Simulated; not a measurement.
All-electron atom: Tb3+ in [Xe] 4f8.

All-electron calculation, Dirac Kohn-Sham, PBEsol, spin-unpolarised, spherical densities, finite nucleus; open shells fill j = l - 1/2 first; Fermi nuclear charge, rms radius 5.06 fm. Program: a radial shooting solver on a logarithmic mesh with Libxc functionals.

Energy parts (Ry):
part                       energy
total                 -23425.0256
kinetic                25613.7470
electron-nucleus      -57528.6449
Hartree                 8994.4092
exchange-correlation    -504.5369

Orbitals (lengths in bohr, moments of r in powers of bohr; r(90%) holds 90 % of the orbital's charge):
orbital  occ.  eigenvalue (Ry)  r(90%)
1s1/2       2        -3807.641  0.0389
2s1/2       2        -632.8616   0.142
2p1/2       2        -601.6345   0.125
2p3/2       4        -546.8001   0.134
3s1/2       2        -142.2161   0.351
3p1/2       2        -128.6194   0.344
3p3/2       4        -117.3032   0.362
3d3/2       4        -93.83686   0.334
3d5/2       6        -91.36739   0.340
4s1/2       2        -30.05043   0.778
4p1/2       2        -24.72021   0.804
4p3/2       4        -22.18839   0.847
4d3/2       4        -13.39925   0.926
4d5/2       6        -12.94046   0.942
4f5/2       6         -2.53890    1.41
4f7/2       2         -2.47646    1.43
5s1/2       2         -5.61287    1.87
5p1/2       2         -4.12617    2.10
5p3/2       4         -3.76953    2.23
5d3/2       0         -1.83620    3.18
5d5/2       0         -1.80172    3.23
6s1/2       0         -1.66125    4.35
6p1/2       0         -1.30194    5.01

The highest occupied level is 4f7/2 at -33.694 eV. For comparison, the ionisation energy in NIST's Atomic Spectra Database is 39.33 eV (semi-empirical). In exact Kohn-Sham theory the highest level is minus the ionisation energy, but local and semilocal functionals leave it too shallow, through self-interaction and a potential that decays too fast; potentials with the right tail come closer.

Beside tabulated values, note that spin-unpolarised runs miss the spin-polarisation part of the exchange energy of open shells.

Run time: the calculation behind this took 0.15 s (wall time) on one thread (processor not recorded).
